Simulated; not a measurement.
Rg I, configuration [Rn] 5f14 6d10 7s1 (a chosen configuration; the ground configuration is not known).

Method: Dirac Kohn-Sham, LDA (Slater exchange, Perdew-Wang correlation), spin-unpolarised, spherical densities, finite nucleus; Fermi nuclear charge, rms radius 6.05 fm (estimated from 0.836 A^(1/3) + 0.57 fm); computed with a radial shooting solver on a logarithmic mesh with Libxc functionals.

Energy parts (eV):
part                       energy
total                 -1256490.83
kinetic                1773958.99
electron-nucleus      -3462547.69
Hartree                 450274.21
exchange-correlation    -18176.35

Orbitals (lengths in bohr, moments of r in powers of bohr; <r^-3> diverges for s and p1/2):
| orbital | occ. | eigenvalue (eV) | <r> | <r^4> | <1/r> | <r^-3> | small-component weight |
|---|---|---|---|---|---|---|---|
| 1s1/2 | 2 | -186579.9 | 0.01000 | 6.641e-08 | 181.4 | - | 2.01e-01 |
| 2s1/2 | 2 | -37729.62 | 0.04102 | 8.010e-06 | 48.46 | - | 4.95e-02 |
| 2p1/2 | 2 | -36779.60 | 0.03188 | 4.179e-06 | 49.12 | - | 5.02e-02 |
| 2p3/2 | 4 | -26492.05 | 0.04509 | 0.00001223 | 28.44 | 71520 | 3.81e-02 |
| 3s1/2 | 2 | -10072.75 | 0.1086 | 0.0002884 | 17.01 | - | 1.74e-02 |
| 3p1/2 | 2 | -9600.371 | 0.1004 | 0.0002323 | 17.08 | - | 1.75e-02 |
| 3p3/2 | 4 | -7119.593 | 0.1239 | 0.0005031 | 11.57 | 19350 | 1.39e-02 |
| 3d3/2 | 4 | -6367.568 | 0.1056 | 0.0003031 | 11.48 | 3506 | 1.38e-02 |
| 3d5/2 | 6 | -5938.202 | 0.1121 | 0.0003689 | 10.64 | 2351 | 1.30e-02 |
| 4s1/2 | 2 | -2852.746 | 0.2331 | 0.005435 | 7.243 | - | 6.75e-03 |
| 4p1/2 | 2 | -2620.897 | 0.2285 | 0.005229 | 7.177 | - | 6.69e-03 |
| 4p3/2 | 4 | -1916.962 | 0.2717 | 0.01018 | 5.298 | 5641 | 5.30e-03 |
| 4d3/2 | 4 | -1552.763 | 0.2631 | 0.009671 | 5.133 | 999.0 | 5.07e-03 |
| 4d5/2 | 6 | -1437.877 | 0.2747 | 0.01136 | 4.834 | 645.6 | 4.78e-03 |
| 4f5/2 | 6 | -959.1801 | 0.2540 | 0.009375 | 4.621 | 175.2 | 4.43e-03 |
| 4f7/2 | 8 | -925.5130 | 0.2594 | 0.01010 | 4.510 | 158.9 | 4.31e-03 |
| 5s1/2 | 2 | -727.1200 | 0.4619 | 0.07936 | 3.347 | - | 2.55e-03 |
| 5p1/2 | 2 | -623.6940 | 0.4695 | 0.08675 | 3.247 | - | 2.44e-03 |
| 5p3/2 | 4 | -422.9657 | 0.5553 | 0.1689 | 2.516 | 1599 | 1.88e-03 |
| 5d3/2 | 4 | -271.6008 | 0.5888 | 0.2267 | 2.311 | 254.6 | 1.64e-03 |
| 5d5/2 | 6 | -243.0452 | 0.6148 | 0.2696 | 2.187 | 160.8 | 1.52e-03 |
| 5f5/2 | 6 | -65.6856 | 0.7235 | 0.6330 | 1.802 | 31.50 | 1.08e-03 |
| 5f7/2 | 8 | -59.8480 | 0.7414 | 0.7037 | 1.754 | 27.99 | 1.04e-03 |
| 6s1/2 | 2 | -125.2123 | 0.9540 | 1.448 | 1.471 | - | 7.36e-04 |
| 6p1/2 | 2 | -88.6187 | 1.022 | 1.973 | 1.358 | - | 6.42e-04 |
| 6p3/2 | 4 | -48.4390 | 1.266 | 4.792 | 1.038 | 295.9 | 4.24e-04 |
| 6d3/2 | 4 | -8.4329 | 1.760 | 24.74 | 0.7445 | 26.24 | 2.20e-04 |
| 6d5/2 | 6 | -5.6842 | 1.943 | 40.09 | 0.6747 | 14.60 | 1.81e-04 |
| 7s1/2 | 1 | -8.6679 | 2.572 | 90.78 | 0.4982 | - | 9.50e-05 |
| 7p1/2 | 0 | -2.5915 | 3.470 | 368.4 | 0.3684 | - | 4.84e-05 |
| 7p3/2 | 0 | -0.6556 | 5.252 | 2390 | 0.2430 | 10.59 | 1.91e-05 |

The highest occupied level is 6d5/2 at -5.684 eV. The density falls to 0.001 e/bohr^3 at r = 4.37 bohr. The electron density at the nucleus is 3.183e+07 e/bohr^3. Summed over all electrons, <r^2> = 78.75 bohr^2, which gives a Langevin (diamagnetic) susceptibility term of -62.4 x 10^-6 cm^3/mol.

Timing: the run behind this took 0.32 s on one thread (processor not recorded).
